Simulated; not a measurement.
Species: Am+. Configuration: [Rn] 5f7 7s1. Calculated with a radial shooting solver on a logarithmic mesh with Libxc functionals: scalar-relativistic Kohn-Sham, BLYP, spin-polarised, spherical densities, finite nucleus; open shells are filled with parallel spins first (spin-orbit coupling, left out, can overturn this in heavy ions); Fermi nuclear charge, rms radius 5.9048 fm.

Unscreened Slater integrals over Kohn-Sham orbitals (cm^-1). They are taken over the spin-up orbitals.

\begin{tabular}{lr}
integral & value \\ \hline
F0(7s,7s) & 53987 \\
F0(7s,5f) & 67704 \\
G3(7s,5f) & 4636.7 \\
F0(7s,6p) & 65938 \\
G1(7s,6p) & 6821.3 \\
F0(7s,6s) & 67519 \\
G0(7s,6s) & 2634.6 \\
F0(5f,5f) & 152290 \\
F2(5f,5f) & 73967 \\
F4(5f,5f) & 47733 \\
F6(5f,5f) & 34844 \\
F0(5f,6p) & 126260 \\
F2(5f,6p) & 56825 \\
G2(5f,6p) & 39861 \\
G4(5f,6p) & 28871 \\
F0(5f,6s) & 145720 \\
G3(5f,6s) & 47140 \\
F0(6p,6p) & 114100 \\
F2(6p,6p) & 62112 \\
F0(6p,6s) & 125460 \\
G1(6p,6s) & 77095 \\
F0(6s,6s) & 142710 \\
\end{tabular}

Derived for the open shells (J is the average intra-shell exchange parameter used in DFT+U). 5f: F4/F2 = 0.645, F6/F2 = 0.471, J = (286 F2 + 195 F4 + 250 F6)/6435 = 6088 cm^-1.

Run time: the calculation behind this took 0.48 s of wall time on one thread (processor not recorded).
